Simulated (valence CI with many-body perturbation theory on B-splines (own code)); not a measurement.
# Pa X: E2, M1 decay

Level of theory: configuration interaction combined with many-body perturbation theory (CI+MBPT): four valence electrons over a frozen Dirac-Fock core [Xe] 4f14 5d10, a basis of 7 s, 7 p, 7 d, 7 f, 4 g, 2 h functions for each j, with the one-electron correlation potential Σ1, the two-electron term Σ2, the three-electron term Σ3, Breit, model QED; selected CI, second order for the rest, scaled by the run's own slope (own B-spline code, finite nucleus).

No measured spectrum was set against this ion. As an estimate, levels hold to about 250 cm⁻¹ or 0.2 % of their energy and the worst to 1 %, as in measured heavy ions of charge 2 to 7; those with d or f electrons hold less well. Among the levels kept, up to 350 cm⁻¹ of a level comes from second order outside the variational space, and about a tenth of that is noise between levels of different J, which matters for small intervals. Excitations out of the core, of the other parity, are not computed and may begin above about 64.2 eV (a cautious bound); beyond it only levels of the ground parity were kept, without lifetimes.

Lines 1 to 50 of 116 in falling wavelength, among levels below 64.167 eV, chosen from the decays that carry over 1 % of a level's rate. Wavelengths and rates use the calculated energies, so an error of 500 cm⁻¹ moves a line at 1512 Å by 0.76 % and its rate by three times that or more. Electric multipoles are in the length gauge, E1 and E2 with the static RPA response of the core. S is in atomic units (e²a₀⁴ for E2 and M2, e²a₀⁶ for E3), for M1 in squared Bohr magnetons. Weak lines are less certain than strong ones. Lines between different terms over intervals too small for the method are left out, as are lines whose strength nearly cancels.

Levels are named by their leading jj configuration (3d3/2^4 stands for four electrons in 3d with j = 3/2), which in mixed levels can hold well under half, so a name can repeat and another be missing.

| λ vac (Å) | Upper | Lower | Type | A (s⁻¹) | S (a.u.) |
| --- | --- | --- | --- | --- | --- |
| 7269 | (5f7/2 6s^2 6p1/2) J=4 | (5f5/2 6s^2 6p1/2) J=3 | M1 | 3.24e+01 | 4.16e+00 |
| 1512 | (5f5/2 6s^2 6p3/2) J=3 | (6s^2 6p3/2^2) J=2 | M1 | 1.71e+02 | 1.53e-01 |
| 1475 | (5f5/2 6s^2 6p1/2) J=3 | (6s^2 6p1/2 6p3/2) J=2 | E2 | 3.29e+01 | 1.44e+00 |
| 1475 | (5f5/2 6s^2 6p1/2) J=3 | (6s^2 6p1/2 6p3/2) J=2 | M1 | 4.53e-01 | 3.77e-04 |
| 1359 | (5f7/2^2 6s^2) J=4 | (5f7/2 6s^2 6p3/2) J=2 | E2 | 6.77e+01 | 2.52e+00 |
| 1357 | (5f5/2 6s^2 6p3/2) J=2 | (6s^2 6p3/2^2) J=2 | M1 | 3.91e+02 | 1.81e-01 |
| 1339 | (5f5/2 6s^2 6p1/2) J=3 | (6s^2 6p1/2 6p3/2) J=1 | E2 | 6.49e+00 | 1.75e-01 |
| 1329 | (5f7/2 6s^2 6p3/2) J=2 | (6s^2 6p3/2^2) J=0 | E2 | 2.26e+02 | 4.18e+00 |
| 1319 | (5f5/2 6s^2 6p1/2) J=2 | (6s^2 6p1/2 6p3/2) J=2 | M1 | 6.57e+02 | 2.79e-01 |
| 1292 | (5f7/2 6s^2 6p3/2) J=3 | (6s^2 6p3/2^2) J=2 | E2 | 2.63e+02 | 5.93e+00 |
| 1280 | (5f5/2 6s^2 6p3/2) J=1 | (6s^2 6p3/2^2) J=2 | M1 | 4.27e+02 | 9.96e-02 |
| 1267 | (5f7/2 6s^2 6p1/2) J=3 | (6s^2 6p1/2 6p3/2) J=2 | E2 | 4.36e+01 | 8.89e-01 |
| 1267 | (5f7/2 6s^2 6p1/2) J=3 | (6s^2 6p1/2 6p3/2) J=2 | M1 | 2.60e+01 | 1.37e-02 |
| 1228 | (5f7/2^2 6s^2) J=6 | (5f7/2 6s^2 6p3/2) J=5 | E2 | 3.22e+02 | 1.04e+01 |
| 1226 | (5f7/2 6s^2 6p1/2) J=4 | (6s^2 6p1/2 6p3/2) J=2 | E2 | 2.70e+02 | 6.02e+00 |
| 1223 | (5f5/2 6s^2 6p3/2) J=3 | (5f7/2 6s^2 6p1/2) J=3 | M1 | 2.29e+02 | 1.08e-01 |
| 1222 | (5f7/2^2 6s^2) J=4 | (5f7/2 6s^2 6p3/2) J=4 | E2 | 1.88e+02 | 4.13e+00 |
| 1209 | (5f5/2 6s^2 6p1/2) J=2 | (6s^2 6p1/2 6p3/2) J=1 | M1 | 6.28e+02 | 2.06e-01 |
| 1198 | (5f7/2 6s^2 6p3/2) J=4 | (6s^2 6p3/2^2) J=2 | E2 | 5.06e+02 | 1.00e+01 |
| 1184 | (5f5/2 6s^2 6p3/2) J=4 | (5f7/2 6s^2 6p1/2) J=4 | M1 | 1.69e+03 | 9.33e-01 |
| 1184 | (5f5/2 6s^2 6p3/2) J=4 | (5f7/2 6s^2 6p1/2) J=4 | E2 | 2.22e+02 | 4.14e+00 |
| 1178 | (5f5/2 6s^2 6p3/2) J=3 | (5f5/2 6s^2 6p1/2) J=2 | M1 | 2.48e+03 | 1.05e+00 |
| 1178 | (5f5/2 6s^2 6p3/2) J=3 | (5f5/2 6s^2 6p1/2) J=2 | E2 | 1.90e+02 | 2.70e+00 |
| 1165 | (5f7/2 6s^2 6p1/2) J=3 | (6s^2 6p1/2 6p3/2) J=1 | E2 | 3.70e+02 | 4.97e+00 |
| 1161 | (6s^2 6p1/2 6p3/2) J=1 | (6s^2 6p1/2^2) J=0 | M1 | 8.19e+03 | 1.43e+00 |
| 1152 | (5f5/2 5f7/2 6s^2) J=4 | (5f5/2 6s^2 6p3/2) J=4 | E2 | 1.76e+02 | 2.87e+00 |
| 1152 | (5f7/2^2 6s^2) J=6 | (5f5/2 6s^2 6p3/2) J=4 | E2 | 3.83e+02 | 9.00e+00 |
| 1151 | (5f5/2 5f7/2 6s^2) J=5 | (5f5/2 6s^2 6p3/2) J=3 | E2 | 2.40e+02 | 4.76e+00 |
| 1148 | (5f5/2 6s^2 6p3/2) J=4 | (5f7/2 6s^2 6p1/2) J=3 | M1 | 1.20e+03 | 6.06e-01 |
| 1148 | (5f5/2 6s^2 6p3/2) J=4 | (5f7/2 6s^2 6p1/2) J=3 | E2 | 1.48e+02 | 2.37e+00 |
| 1137 | (5f7/2^2 6s^2) J=4 | (5f7/2 6s^2 6p3/2) J=3 | E2 | 4.82e+02 | 7.37e+00 |
| 1130 | (5f7/2^2 6s^2) J=4 | (5f7/2 6s^2 6p3/2) J=5 | E2 | 4.00e+01 | 5.93e-01 |
| 1120 | (5f5/2 5f7/2 6s^2) J=6 | (5f7/2 6s^2 6p3/2) J=4 | E2 | 8.03e+02 | 1.64e+01 |
| 1113 | (5f7/2 6s^2 6p3/2) J=5 | (5f7/2 6s^2 6p1/2) J=4 | M1 | 6.99e+03 | 3.93e+00 |
| 1113 | (5f7/2 6s^2 6p3/2) J=5 | (5f7/2 6s^2 6p1/2) J=4 | E2 | 2.99e+02 | 5.00e+00 |
| 1109 | (5f5/2 6s^2 6p3/2) J=4 | (5f5/2 6s^2 6p1/2) J=2 | E2 | 4.54e+02 | 6.12e+00 |
| 1106 | (5f7/2 6s^2 6p3/2) J=3 | (5f7/2 6s^2 6p1/2) J=4 | M1 | 1.64e+03 | 5.74e-01 |
| 1106 | (5f7/2 6s^2 6p3/2) J=3 | (5f7/2 6s^2 6p1/2) J=4 | E2 | 6.88e+02 | 7.10e+00 |
| 1086 | (5f5/2 5f7/2 6s^2) J=4 | (5f5/2 6s^2 6p3/2) J=3 | E2 | 2.88e+02 | 3.49e+00 |
| 1082 | (5f5/2 6s^2 6p3/2) J=2 | (5f5/2 6s^2 6p1/2) J=2 | M1 | 4.73e+03 | 1.11e+00 |
| 1082 | (5f5/2 6s^2 6p3/2) J=2 | (5f5/2 6s^2 6p1/2) J=2 | E2 | 4.14e+02 | 2.74e+00 |
| 1081 | (5f7/2 6s^2 6p3/2) J=5 | (5f7/2 6s^2 6p1/2) J=3 | E2 | 6.29e+02 | 9.13e+00 |
| 1076 | (5f5/2 6s^2 6p3/2) J=3 | (5f5/2 6s^2 6p1/2) J=3 | M1 | 3.86e+03 | 1.25e+00 |
| 1076 | (5f5/2 6s^2 6p3/2) J=3 | (5f5/2 6s^2 6p1/2) J=3 | E2 | 6.21e+02 | 5.60e+00 |
| 1075 | (6s^2 6p1/2 6p3/2) J=2 | (6s^2 6p1/2^2) J=0 | E2 | 6.03e+02 | 3.87e+00 |
| 1075 | (5f7/2 6s^2 6p3/2) J=3 | (5f7/2 6s^2 6p1/2) J=3 | M1 | 5.14e+03 | 1.66e+00 |
| 1075 | (5f7/2 6s^2 6p3/2) J=3 | (5f7/2 6s^2 6p1/2) J=3 | E2 | 3.36e+02 | 3.01e+00 |
| 1065 | (5f7/2^2 6s^2) J=4 | (5f5/2 6s^2 6p3/2) J=4 | E2 | 1.23e+02 | 1.35e+00 |
| 1057 | (6s^2 6p3/2^2) J=2 | (6s^2 6p1/2 6p3/2) J=2 | M1 | 6.57e+03 | 1.44e+00 |
| 1057 | (6s^2 6p3/2^2) J=2 | (6s^2 6p1/2 6p3/2) J=2 | E2 | 1.53e+03 | 8.99e+00 |

The calculation behind this took 5.3 min on one thread of Intel Xeon at 2.3 GHz. The host was shared with other jobs, which can slow a run.
